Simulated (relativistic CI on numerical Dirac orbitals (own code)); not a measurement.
**Radial parameters of Og46+**

Method of calculation: Dirac-Coulomb-Breit CI, KLI orbitals optimised for each configuration, QED by a radiative potential, unscaled Slater integrals (own radial code, finite nucleus).

Slater integrals F^k, G^k are unscaled and averaged over j, outside the closed core [Kr] 4d10 4f14; ζ comes from projecting the Hamiltonian with its Breit term on Σ l·s of the shell.

- 5s2.5p6.5d4: F^2(5d,5d) = 216990, F^4(5d,5d) = 150570, ζ(5d) = 178490 cm⁻¹; <r>(5d) = 0.4731, <r^2>(5d) = 0.2523 (bohr units).
- 5s2.5p6.5d3.5f: F^2(5d,5d) = 216970, F^4(5d,5d) = 150550, ζ(5d) = 178710, F^2(5d,5f) = 210870, F^4(5d,5f) = 144870, G^1(5d,5f) = 257000, G^3(5d,5f) = 167280, G^5(5d,5f) = 123390, ζ(5f) = 35049 cm⁻¹; <r>(5d) = 0.4731, <r^2>(5d) = 0.2523, <r>(5f) = 0.4871, <r^2>(5f) = 0.2693 (bohr units).
- 5s2.5p5.5d5: ζ(5p) = 1.9579e+06, F^2(5d,5d) = 217070, F^4(5d,5d) = 150620, F^2(5p,5d) = 222180, G^1(5p,5d) = 267260, G^3(5p,5d) = 171710, ζ(5d) = 179180 cm⁻¹; <r>(5p) = 0.4354, <r^2>(5p) = 0.2136, <r>(5d) = 0.4729, <r^2>(5d) = 0.2521 (bohr units).

(1) Give the Racah parameters of the d shell in 5s2.5p6.5d4.

Averages of the first 10 configurations, taken without configuration mixing, which lowers the lowest level and can move excited configurations by several eV; other configurations of the list can lie among them:

```
    Configuration  Parity  States  Average energy above the lowest level (eV)
      5s2.5p6.5d4    even     210                                       135.4
   5s2.5p6.5d3.5f     odd    1680                                       405.5
      5s2.5p5.5d5     odd    1512                                       486.3
   5s2.5p6.5d3.5g    even    2160                                       653.0
   5s2.5p6.5d3.6s    even     240                                       484.5
       5s.5p6.5d5    even     504                                       863.6
5s2.5p6.5d2.5f.6s     odd    1260                                       755.8
   5s2.5p6.5d3.6p     odd     720                                       657.0
    5s.5p6.5d4.5f     odd    5880                                      1132.1
  5s2.5p6.5d2.6s2    even      45                                       837.9
```

Answers

(1) B = F²/49 − 5F⁴/441 = 2721 cm⁻¹ and C = 35F⁴/441 = 11950 cm⁻¹.

Timing: the run behind this needed 3 s on one thread of Intel Xeon Platinum 8259CL (Skylake/Cascade Lake). The host was shared with other jobs, which can slow a run.
